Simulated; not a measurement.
No IV, 99 electrons, occupied as [Rn] 5f13.

Method: Dirac Kohn-Sham, SOGGA, spin-unpolarised, spherical densities, finite nucleus; open shells are shared between the two j in proportion to 2j + 1; Fermi nuclear charge, rms radius 5.9 fm (estimated from 0.836 A^(1/3) + 0.57 fm); computed with a radial shooting solver on a logarithmic mesh with Libxc functionals.

Energy parts (hartree):
| part | energy |
|---|---|
| total | -36748.6365 |
| kinetic | 47989.9651 |
| electron-nucleus | -97565.2362 |
| Hartree | 13399.5442 |
| exchange-correlation | -572.9097 |

Orbitals (lengths in bohr, moments of r in powers of bohr):
[
 {"orbital": "1s1/2", "occ.": "2", "eigenvalue (hartree)": "-5492.290", "<r^2>": "0.0001931", "small-component weight": "1.63e-01"},
 {"orbital": "2s1/2", "occ.": "2", "eigenvalue (hartree)": "-1069.345", "<r^2>": "0.002791", "small-component weight": "3.92e-02"},
 {"orbital": "2p1/2", "occ.": "2", "eigenvalue (hartree)": "-1036.888", "<r^2>": "0.001867", "small-component weight": "3.96e-02"},
 {"orbital": "2p3/2", "occ.": "4", "eigenvalue (hartree)": "-798.6531", "<r^2>": "0.003020", "small-component weight": "3.18e-02"},
 {"orbital": "3s1/2", "occ.": "2", "eigenvalue (hartree)": "-279.2074", "<r^2>": "0.01817", "small-component weight": "1.37e-02"},
 {"orbital": "3p1/2", "occ.": "2", "eigenvalue (hartree)": "-263.8976", "<r^2>": "0.01609", "small-component weight": "1.37e-02"},
 {"orbital": "3p3/2", "occ.": "4", "eigenvalue (hartree)": "-207.5473", "<r^2>": "0.02210", "small-component weight": "1.14e-02"},
 {"orbital": "3d3/2", "occ.": "4", "eigenvalue (hartree)": "-183.4492", "<r^2>": "0.01636", "small-component weight": "1.13e-02"},
 {"orbital": "3d5/2", "occ.": "6", "eigenvalue (hartree)": "-172.7929", "<r^2>": "0.01792", "small-component weight": "1.07e-02"},
 {"orbital": "4s1/2", "occ.": "2", "eigenvalue (hartree)": "-75.91988", "<r^2>": "0.08256", "small-component weight": "5.16e-03"},
 {"orbital": "4p1/2", "occ.": "2", "eigenvalue (hartree)": "-68.71044", "<r^2>": "0.08112", "small-component weight": "5.07e-03"},
 {"orbital": "4p3/2", "occ.": "4", "eigenvalue (hartree)": "-53.27438", "<r^2>": "0.1065", "small-component weight": "4.18e-03"},
 {"orbital": "4d3/2", "occ.": "4", "eigenvalue (hartree)": "-41.90848", "<r^2>": "0.1031", "small-component weight": "3.96e-03"},
 {"orbital": "4d5/2", "occ.": "6", "eigenvalue (hartree)": "-39.20064", "<r^2>": "0.1107", "small-component weight": "3.76e-03"},
 {"orbital": "4f5/2", "occ.": "6", "eigenvalue (hartree)": "-24.21782", "<r^2>": "0.09902", "small-component weight": "3.42e-03"},
 {"orbital": "4f7/2", "occ.": "8", "eigenvalue (hartree)": "-23.45662", "<r^2>": "0.1025", "small-component weight": "3.34e-03"},
 {"orbital": "5s1/2", "occ.": "2", "eigenvalue (hartree)": "-18.40843", "<r^2>": "0.3338", "small-component weight": "1.82e-03"},
 {"orbital": "5p1/2", "occ.": "2", "eigenvalue (hartree)": "-15.38046", "<r^2>": "0.3537", "small-component weight": "1.72e-03"},
 {"orbital": "5p3/2", "occ.": "4", "eigenvalue (hartree)": "-11.30484", "<r^2>": "0.4650", "small-component weight": "1.38e-03"},
 {"orbital": "5d3/2", "occ.": "4", "eigenvalue (hartree)": "-6.87489", "<r^2>": "0.5562", "small-component weight": "1.15e-03"},
 {"orbital": "5d5/2", "occ.": "6", "eigenvalue (hartree)": "-6.27572", "<r^2>": "0.6014", "small-component weight": "1.07e-03"},
 {"orbital": "6s1/2", "occ.": "2", "eigenvalue (hartree)": "-3.43435", "<r^2>": "1.599", "small-component weight": "4.47e-04"},
 {"orbital": "6p1/2", "occ.": "2", "eigenvalue (hartree)": "-2.51044", "<r^2>": "1.957", "small-component weight": "3.63e-04"},
 {"orbital": "6p3/2", "occ.": "4", "eigenvalue (hartree)": "-1.85959", "<r^2>": "2.793", "small-component weight": "2.51e-04"},
 {"orbital": "5f5/2", "occ.": "5.57143", "eigenvalue (hartree)": "-1.38334", "<r^2>": "1.192", "small-component weight": "6.10e-04"},
 {"orbital": "5f7/2", "occ.": "7.42857", "eigenvalue (hartree)": "-1.29268", "<r^2>": "1.275", "small-component weight": "5.78e-04"},
 {"orbital": "7s1/2", "occ.": "0", "eigenvalue (hartree)": "-0.91491", "<r^2>": "9.065", "small-component weight": "8.12e-05"},
 {"orbital": "6d3/2", "occ.": "0", "eigenvalue (hartree)": "-0.88940", "<r^2>": "5.557", "small-component weight": "1.20e-04"},
 {"orbital": "6d5/2", "occ.": "0", "eigenvalue (hartree)": "-0.84441", "<r^2>": "6.099", "small-component weight": "1.08e-04"},
 {"orbital": "7p1/2", "occ.": "0", "eigenvalue (hartree)": "-0.70884", "<r^2>": "12.07", "small-component weight": "6.24e-05"}
]

The highest occupied level is 5f7/2 at -35.176 eV. Summed over all electrons, <r^2> = 47.06 bohr^2, which gives a Langevin (diamagnetic) susceptibility term of -37.3 x 10^-6 cm^3/mol. The electron density at the nucleus is 1.447e+07 e/bohr^3.

Time and hardware: the run behind this needed 0.22 s of wall time on one thread of Arm Neoverse V2. The host was shared with other jobs.
